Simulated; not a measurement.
A set of 12 reactions (ligand exchange), with CCSD(T)/CBS values in kJ/mol:

```tsv
reaction	ΔE
`BB1CO1` + `BN` → `BNB` + `B1CO1`	-105.9
`CCC[BH][AlH2]` + H₂S → `CCCBS` + `[AlH3]`	-126.6
`O[SiH](O)S[SiH](O)F` + `BO` → `BO[SiH](O)F` + `O[SiH](O)S`	-26.6
`F[SiH](Cl)Cl` + `N[SiH](F)F` → `F[SiH](F)N[SiH](Cl)Cl` + H–F	69.7
`C[O][Sn]([CH3])([F])[Si](C)(C)C` + CH₃SH → `C[O][Sn]([CH3])([F])[S]C` + `C[SiH](C)C`	-30.8
`CBCCF` + `NC[SiH3]` → `CBNC[SiH3]` + `CCF`	-147.4
`[GeH3][SiH]1BO1` + H–F → `F[SiH]1BO1` + GeH₄	-114.7
`[SiH3]N[SiH2]O[SiH3]` + H₂S → `[SiH3]O[SiH2]S` + `N[SiH3]`	11.7
`CN[SiH](F)Br` + CH₃OH → `CN[SiH](F)OC` + HBr	-13.0
`N[SiH](Cl)Cl` + `[OH][GeH3]` → `Cl[SiH](Cl)[O][GeH3]` + NH₃	-69.5
`N[SiH]1CN1` + HCl → `Cl[SiH]1CN1` + NH₃	-37.5
`[CH3][Mo]([OH])(=[S])=[S]` + H–F → `[OH][Mo]([F])(=[S])=[S]` + CH₄	-107.2
```

Computed with an electronic-structure code on PBE0-D4/def2-TZVP structures; ΔE is electronic, products minus reactants. CCSD(T)/CBS adds triple-zeta CCSD(T) − MP2 to the extrapolated MP2 energy (def2 sets, frozen cores). This one scheme is used for every species. DFT in def2-TZVPP. B3LYP here is the variant with VWN-RPA as its local correlation; programs differ in this. def2 core potentials past Kr. For Br, Ge, Mo, Sn outer-core shells are correlated without core-valence functions, which leaves a few kJ/mol of doubt a bond. Scalar relativity is left out up to krypton. One conformer a species, not always the lowest.

Give the mean, mean absolute and largest difference (level minus CCSD(T)/CBS, kJ/mol) for: PBE-D4, ωB97X-V, ωB97M-V, B2PLYP, r2SCAN, PBE0, B3LYP, HF/def2-TZVPP, SCS-MP2/def2-TZVPP, CCSD/def2-TZVPP, CCSD(T)/def2-TZVPP, SCS-MP2/def2-QZVPP, HF/CBS(def2), CCSD/CBS(def2). (Estimate.)

The calculation gave: 
```json
{"level": "PBE-D4", "mean": "3.6", "mean absolute": "10.4", "largest": "-24.1"}
{"level": "ωB97X-V", "mean": "-1.0", "mean absolute": "4.7", "largest": "-21.2"}
{"level": "ωB97M-V", "mean": "-1.2", "mean absolute": "3.7", "largest": "-14.7"}
{"level": "B2PLYP", "mean": "-3.3", "mean absolute": "6.1", "largest": "-23.8"}
{"level": "r2SCAN", "mean": "-1.6", "mean absolute": "7.0", "largest": "-32.7"}
{"level": "PBE0", "mean": "2.2", "mean absolute": "7.4", "largest": "-17.1"}
{"level": "B3LYP", "mean": "-2.5", "mean absolute": "8.2", "largest": "-31.7"}
{"level": "HF/def2-TZVPP", "mean": "-6.7", "mean absolute": "12.4", "largest": "-34.4"}
{"level": "SCS-MP2/def2-TZVPP", "mean": "-3.5", "mean absolute": "4.7", "largest": "-11.3"}
{"level": "CCSD/def2-TZVPP", "mean": "-0.7", "mean absolute": "3.4", "largest": "-8.6"}
{"level": "CCSD(T)/def2-TZVPP", "mean": "-0.8", "mean absolute": "2.1", "largest": "-6.9"}
{"level": "SCS-MP2/def2-QZVPP", "mean": "-3.3", "mean absolute": "4.2", "largest": "-11.4"}
{"level": "HF/CBS(def2)", "mean": "-7.3", "mean absolute": "13.9", "largest": "-37.9"}
{"level": "CCSD/CBS(def2)", "mean": "0.1", "mean absolute": "2.2", "largest": "-6.6"}
```

The largest T1 diagnostic in the set is 0.025, for `[CH3][Mo]([OH])(=[S])=[S]` (customary mark 0.02).

CCSD(T)/CBS is a level of theory with its own doubt, and the functionals carry their triple-zeta basis error, so these figures describe this set and don't rank the functionals.

Wall times of runs on species here (2 to 24 atoms): PBE0-D4/def2-TZVPP single point (44 runs), 0.15 to 6 s each on 2 to 6 threads, plus one NVIDIA H100 GPU for 6 of the runs; B97M-V/def2-TZVPP single point (36 runs), 0.45 to 15 s each on 2 to 6 threads, plus one NVIDIA H100 GPU for 2 of the runs; wB97M-V/def2-TZVPP single point (44 runs), 0.55 to 21 s each on 2 to 6 threads, plus one NVIDIA H100 GPU for 6 of the runs; CCSD(T)/def2-QZVPP single point (15 runs), 0.75 to 87 s each on 2 to 4 threads, plus one NVIDIA H100 GPU for one of the runs; MP2/def2-QZVPP single point (29 runs), 3.2 to 40 s each on 2 to 6 threads, plus one NVIDIA H100 GPU for 6 of the runs; PBE0-D4/def2-TZVP vibrational analysis (35 runs), 1.2 s to 4.2 min each on 2 to 4 threads, plus one NVIDIA H100 GPU for one of the runs. They ran on various AMD EPYC, Arm Neoverse and Intel Xeon processors (where recorded). Some hosts and some GPUs were shared with other jobs. The program was a development build.
